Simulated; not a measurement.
Reaction (ligand exchange at the Al–C bond): `C=[CH][AlH][Cl]` + `N[SiH3]` → `[SiH3][NH][AlH][Cl]` + `C=C`

Gas-phase electronic energies from the program, PBE0-D4/def2-TZVP geometries. CCSD(T)/CBS adds triple-zeta CCSD(T) − MP2 to the extrapolated MP2 energy (def2 sets, frozen cores). This one scheme is used for every species. Functionals use def2-TZVPP. One conformer a species, not always the lowest.

```json
{"level": "LDA (SPW92)", "ΔE (kJ/mol)": "-90.9"}
{"level": "MP2/CBS(def2)", "ΔE (kJ/mol)": "-98.1"}
```

**Question.** What does CCSD(T)/CBS give? (Best estimate.)

**Answer.** Computed: -97.6 kJ/mol. The listed levels differ from it by 6.7, -0.5 kJ/mol.

**Question.** What do rigid-rotor, harmonic-oscillator terms from PBE0-D4/def2-TZVP frequencies (298.15 K, 1 bar) make of the CCSD(T)/CBS value? (An estimate is asked.)

**Answer.** Computed: ΔZPE = +1.0 kJ/mol, ΔH = -96.8 kJ/mol, ΔS = -15 J/(mol·K), ΔG = -92.2 kJ/mol.

Largest T1 diagnostic among the species: 0.011.

At CCSD(T), def2-SVP lies −5.0 kJ/mol from the extrapolated value and def2-TZVPP −0.5 kJ/mol. From BLYP to BHLYP (50 % exact exchange), in def2-TZVPP and without D4, ΔE moves by −4.3 kJ/mol. Leaving LDA and LC-ωPBE aside and taking each functional with its dispersion term where it has one, the values, not all of them listed here, spread over 10.3 kJ/mol, from BHLYP-D4 to revPBE-D4.

CCSD(T)/CBS has its own doubt, a few kJ/mol and more with outer-core shells, so smaller differences from it don't rank the levels.

Wall-clock times of runs on species here (6 to 9 atoms): LC-wPBE/def2-TZVPP single point (3 runs), 0.65 to 4.8 s each; PBE0-D4/def2-TZVPP single point (4 runs), 0.5 to 5.5 s each; PBE-D4/def2-TZVPP single point (4 runs), 0.65 to 4.1 s each; PBE0-D4/def2-TZVP vibrational analysis (4 runs), 12 s to 3.2 min each. They ran on 2 to 4 threads of various AMD EPYC and Arm Neoverse processors (where recorded). Some hosts were shared, and the program was a development build.
